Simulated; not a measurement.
Reactions of CH3BFN (`FB1CN1`).

Computed with an electronic-structure code on PBE0-D4/def2-TZVP structures; ΔE is electronic, products minus reactants. CBS: MP2 limit from def2 TZ/QZ plus the TZ coupled-cluster correction, frozen cores. This one scheme is used for every species, atoms too. Functionals use def2-TZVPP. No spin–orbit coupling; open shells (•) take unrestricted orbitals. Spin–orbit coupling would lower the free atoms: a little for B, C, F. Bonds to Br are less sure, by a few kJ/mol each and by 10 to 20 or more in all where they break to atoms, as the def2 sets lack core-valence functions. Scalar relativity is left out up to krypton. One conformer a species, not always the lowest.

```csv
reaction,B97M-V (kJ/mol)
`FB1CN1` + `ClBCl` → `ClB(Cl)B1CN1` + H–F,115
`FB1CN1` + CH₄ → `CB1CN1` + H–F,119
`FB1CN1` + BH₃ → `BB1CN1` + H–F,100
`FB1CN1` + HBr → `BrB1CN1` + H–F,53
`FB1CN1` + H₂O → `OB1CN1` + H–F,14
`FB1CN1` + H₂ → `B1CN1` + H–F,101
`FB1CN1` → B• + C• + F• + 3 H• + N•,2850
```

**Question.** Give the CCSD(T)/CBS values in the same order. (Best estimate.)

**Answer.** Computed: 104, 103, 98, 35, 10, 84, 2820 kJ/mol.

Largest T1 diagnostic: 0.015, for `BB1CN1`.

Wall-clock times of runs on species here (2 to 10 atoms): PBE0-D4/def2-TZVPP single point (14 runs), 0.05 to 3.8 s each; PBE0-D4/def2-TZVP vibrational analysis (14 runs), 0.15 s to 2.6 min each. They ran on 2 to 4 threads of various AMD EPYC, Arm Neoverse and Intel Xeon processors (where recorded). Some hosts were shared, and the program was a development build.
